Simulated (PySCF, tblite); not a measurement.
Isomers of C5H5F3O. Level: GFN2-xTB in tblite, geometry and Hessian alike; calculated harmonic values, unscaled, isolated species. Errors from tens to a few hundred cm⁻¹ against measured bands are possible. One conformer each.

Electronic energies: PBE0/pcSseg-1 single points on the GFN2-xTB geometries (PySCF, gas phase).

| SMILES | electronic energy, lowest = 0 (kJ/mol) |
| --- | --- |
| C=CC(OCF)=C(F)F | 163.7 |
| FCO[C@H]1C=CC1(F)F | 146.2 |
| C=C1[C@@H](F)O[C@@H]1C(F)F | 123.7 |
| FC(F)[C@@H]1C=C[C@@H](F)O1 | 36.0 |
| O=C=CC[C@@H](F)C(F)F | 63.5 |
| FC(F)(F)[C@H]1C=COC1 | 0.0 |

Task: How do GFN2-xTB zero-point energies change the relative energies?

Result: 
```
                    SMILES  ZPE (kJ/mol)  of it from modes above 1550 cm⁻¹  electronic (kJ/mol)  with ZPE, lowest = 0 (kJ/mol)  lowest mode (cm⁻¹)  rings
      FC(F)(F)[C@H]1C=COC1         247.2                             100.9                  0.0                            0.0                  56      1
FC(F)[C@@H]1C=C[C@@H](F)O1         245.6                             100.0                 36.0                           34.5                  44      1
      O=C=CC[C@@H](F)C(F)F         241.5                             102.9                 63.5                           57.9                  39      0
C=C1[C@@H](F)O[C@@H]1C(F)F         243.2                             100.3                123.7                          119.7                  39      1
        FCO[C@H]1C=CC1(F)F         243.4                             100.1                146.2                          142.3                  60      1
           C=CC(OCF)=C(F)F         240.4                             111.4                163.7                          156.9                  46      0
```

The zero-point energies span 6.8 kJ/mol, from `C=CC(OCF)=C(F)F` to `FC(F)(F)[C@H]1C=COC1`. The order is unchanged.

Task: And how do the electronic energies of GFN2-xTB itself compare?

Result: `FC(F)(F)[C@H]1C=COC1` 0.0; `FC(F)[C@@H]1C=C[C@@H](F)O1` 34.1; `O=C=CC[C@@H](F)C(F)F` 84.1; `C=C1[C@@H](F)O[C@@H]1C(F)F` 117.9; `FCO[C@H]1C=CC1(F)F` 136.0; `C=CC(OCF)=C(F)F` 135.8 kJ/mol, lowest = 0. Against the energies above, taken from the same isomer `FC(F)(F)[C@H]1C=COC1`, the largest difference is 27.9 kJ/mol.

Task: What do entropy and thermal enthalpy add at 298.15 K and 1 bar (rigid rotor, harmonic oscillator, one conformer each)?

Result: 
| SMILES | point group | symmetry number | S (J/(mol K)) | H − H(0) (kJ/mol) | ZPE + H − H(0) − TS (kJ/mol) |
| --- | --- | --- | --- | --- | --- |
| FC(F)(F)[C@H]1C=COC1 | C1 | 1 | 373.4 | 23.37 | 159.2 |
| FC(F)[C@@H]1C=C[C@@H](F)O1 | C1 | 1 | 379.1 | 23.63 | 156.2 |
| O=C=CC[C@@H](F)C(F)F | C1 | 1 | 415.2 | 27.37 | 145.1 |
| C=C1[C@@H](F)O[C@@H]1C(F)F | C1 | 1 | 389.0 | 24.84 | 152.1 |
| FCO[C@H]1C=CC1(F)F | C1 | 1 | 383.5 | 24.65 | 153.7 |
| C=CC(OCF)=C(F)F | C1 | 1 | 402.5 | 27.12 | 147.5 |

Wall-clock times with 14 atoms in the input, where recorded: PBE0/pcSseg-1 NMR shielding in PySCF (6 runs), 46 to 55 s each. They ran on one thread of Arm Neoverse N1 or Intel Xeon at 2.7 GHz (where recorded). The times give a sense of scale. Some hosts were shared, so the times are rough.
